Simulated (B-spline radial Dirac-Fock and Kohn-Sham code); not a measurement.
Elastic scattering of 14 keV positrons by the At atom

Method: relativistic (Dirac) partial waves in the static field of the Dirac-Fock atom, without polarisation or absorption potentials. Computed with a B-spline atomic structure program.

Input file task.json (cfg lists n, l and occupation; rrms is the nuclear radius in fm):

```json
{"items": [{
  "Z": 85,
  "q": 0,
  "cfg": [[1, 0, 2], [2, 0, 2], [2, 1, 6], [3, 0, 2], [3, 1, 6], [3, 2, 10], [4, 0, 2], [4, 1, 6], [4, 2, 10], [4, 3, 14], [5, 0, 2], [5, 1, 6], [5, 2, 10], [6, 0, 2], [6, 1, 5]],
  "A": 210,
  "rrms": 5.5391,
  "do": "elastic",
  "energies": [[14000.0, 1]],
  "theta": [0, 0.5, 1, 2, 4, 8, 12, 16, 24, 32, 45, 60, 75, 90, 105, 120, 135, 150, 165, 180]
}]}
```

Command: `python xray2_run.py task.json out`

```csv
θ (°),dσ/dΩ (a₀²/sr)
0,414
0.5,383
1,307
2,152
4,34.3
8,4.79
12,1.43
16,0.593
24,0.171
32,0.0713
45,0.0243
60,0.00962
75,0.00478
90,0.00280
105,0.00185
120,0.00135
135,0.00106
150,0.000904
165,0.000822
180,0.000796
```

The total elastic cross section is 2.85 a₀², the first transport cross section 0.0599 a₀² and the second, weighted with (3/2) sin²θ, 0.130 a₀². The mean deflection is ⟨1 − cos θ⟩ = 0.0210, and 0.33 % of the collisions scatter beyond 90°.
